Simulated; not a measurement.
Cu(NH3)(OMe) (CH6CuNO). Charge 0, multiplicity 3. Geometry PBE-D4/def2-SVP, that of the neutral singlet; atoms count from 1.

| atom | x (Å) | y (Å) | z (Å) |
| --- | --- | --- | --- |
| Cu1 | 0.281 | 0.227 | 0.511 |
| N2 | 1.867 | -0.256 | 1.486 |
| H3 | 2.733 | 0.001 | 0.987 |
| H4 | 1.922 | -1.271 | 1.664 |
| H5 | 1.912 | 0.205 | 2.409 |
| O6 | -1.219 | 0.794 | -0.276 |
| C7 | -1.734 | 0.205 | -1.419 |
| H8 | -1.075 | 0.274 | -2.330 |
| H9 | -2.694 | 0.709 | -1.712 |
| H10 | -1.993 | -0.887 | -1.320 |

At PBE0-D4/def2-TZVP a singlet of charge 0 lies 3.45 eV below the triplet at the same geometry.

**Question.** Estimate the Mulliken populations from the PBE0/def2-TZVP orbitals of the program.

**Answer.** 
```json
{"atom": "Cu1", "charge (e)": "-0.13", "spin (α − β)": "1.52", "d electrons": "9.49"}
{"atom": "N2", "charge (e)": "-0.24", "spin (α − β)": "-0.24", "d electrons": "–"}
{"atom": "H3", "charge (e)": "0.16", "spin (α − β)": "0.15", "d electrons": "–"}
{"atom": "H4", "charge (e)": "0.16", "spin (α − β)": "0.15", "d electrons": "–"}
{"atom": "H5", "charge (e)": "0.18", "spin (α − β)": "0.13", "d electrons": "–"}
{"atom": "O6", "charge (e)": "-0.36", "spin (α − β)": "0.30", "d electrons": "–"}
{"atom": "C7", "charge (e)": "-0.10", "spin (α − β)": "-0.07", "d electrons": "–"}
{"atom": "H8", "charge (e)": "0.11", "spin (α − β)": "0.02", "d electrons": "–"}
{"atom": "H9", "charge (e)": "0.14", "spin (α − β)": "0.04", "d electrons": "–"}
{"atom": "H10", "charge (e)": "0.10", "spin (α − β)": "0.01", "d electrons": "–"}
```
Mulliken values depend strongly on the basis.

**Question.** Where does the spin sit?

**Answer.** Summed by element: Cu 1.52, N -0.24, H 0.49, O 0.30, C -0.07, of 2 unpaired in all. Largest on single atoms: Cu1 1.52, O6 0.30, N2 -0.24.

**Question.** And the Mayer bond orders between heavy atoms (over 0.3)?

**Answer.** Cu1–O6 0.88 (1.79 Å); O6–C7 1.01 (1.39 Å).
